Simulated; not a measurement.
Consider the substitution at a C–Ge bond: `[CH3][GeH2][C]#N` + `C[Si](N)(O)F` → `CO[Si](C)(N)F` + `N#[C][GeH3]`.

Isolated molecules relaxed with PBE0-D4/def2-TZVP; ΔE leaves out vibrations. CBS: MP2 limit from def2 TZ/QZ plus the TZ coupled-cluster correction, frozen cores. Functionals use def2-TZVPP. B3LYP here is the variant with VWN-RPA as its local correlation; programs differ in this. For Ge outer-core shells are correlated without core-valence functions, which leaves a few kJ/mol of doubt a bond. Scalar relativity is left out up to krypton. Each species was taken in one conformer, which may not be the lowest.

| level | ΔE (kcal/mol) |
| --- | --- |
| B2PLYP | 21.7 |
| B3LYP | 20.6 |
| CCSD(T)/def2-TZVPP | 22.3 |
| HF/def2-QZVPP | 19.1 |

(1) What does CCSD(T)/CBS give? (Best estimate.)

Largest T1 diagnostic among the species: 0.013.

Results:

(1) The program gave: +22.8 kcal/mol. The listed levels differ from it by -1.1, -2.2, -0.5, -3.7 kcal/mol.

In def2-TZVPP, CCSD(T) changes the Hartree–Fock value by +3.0 kcal/mol (the triples alone add +0.2 kcal/mol) and MP2 changes it by +4.9 kcal/mol.

CCSD(T)/CBS has its own doubt, a few kJ/mol and more with outer-core shells, so smaller differences from it don't rank the levels.

Wall-clock times of runs on species here: PBE0-D4/def2-TZVP vibrational analysis (3 runs), 28 s to 4.5 min each. They ran on 2 to 4 threads of Arm Neoverse V1 or Intel Xeon 6975P-C (where recorded). Some shared hosts; development build.
